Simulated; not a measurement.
`C#C[SiH](OC)OC` + `C=C(Cl)Br` → `C#C[SiH](Cl)OC` + `C=C(Br)OC`  (formal exchange of groups at the Si–O bond)

Isolated molecules relaxed with PBE0-D4/def2-TZVP; ΔE leaves out vibrations. CCSD(T)/CBS adds triple-zeta CCSD(T) − MP2 to the extrapolated MP2 energy (def2 sets, frozen cores). Functionals use def2-TZVPP. B3LYP here is the variant with VWN-RPA as its local correlation; programs differ in this. For Br outer-core shells are correlated without core-valence functions, which leaves a few kJ/mol of doubt a bond. Scalar relativity is left out up to krypton. One conformer a species, not always the lowest.

```
             level  ΔE (kJ/mol)
         r2SCAN-D4        -24.3
          B3LYP-D4        -18.6
            B2PLYP        -16.7
   CCSD/def2-TZVPP        -13.6
CCSD(T)/def2-TZVPP        -14.8
SCS-MP2/def2-QZVPP        -11.4
      HF/CBS(def2)        -14.6
     MP2/CBS(def2)        -14.8
```

(1) What does CCSD(T)/CBS give? (Best estimate.)

Largest T1 diagnostic among the species: 0.012.

## Answers

(1) Computed: -14.7 kJ/mol. The listed levels differ from it by -9.6, -3.9, -2.0, 1.1, -0.1, 3.3, 0.1, -0.1 kJ/mol.

CCSD(T)/CBS has its own doubt, a few kJ/mol and more with outer-core shells, so smaller differences from it don't rank the levels.

Wall-clock times of runs on species here (6 to 15 atoms): PBE0-D4/def2-TZVPP single point (4 runs), 1.8 to 14 s each on 2 to 4 threads, plus one NVIDIA H100 GPU for 2 of the runs; PBE0-D4/def2-TZVP vibrational analysis (2 runs), 54 s to 2.8 min each on 2 to 4 threads. They ran on AMD EPYC 7R13 or Arm Neoverse V2 (where recorded). Some hosts and some GPUs were shared with other jobs. The program was a development build.
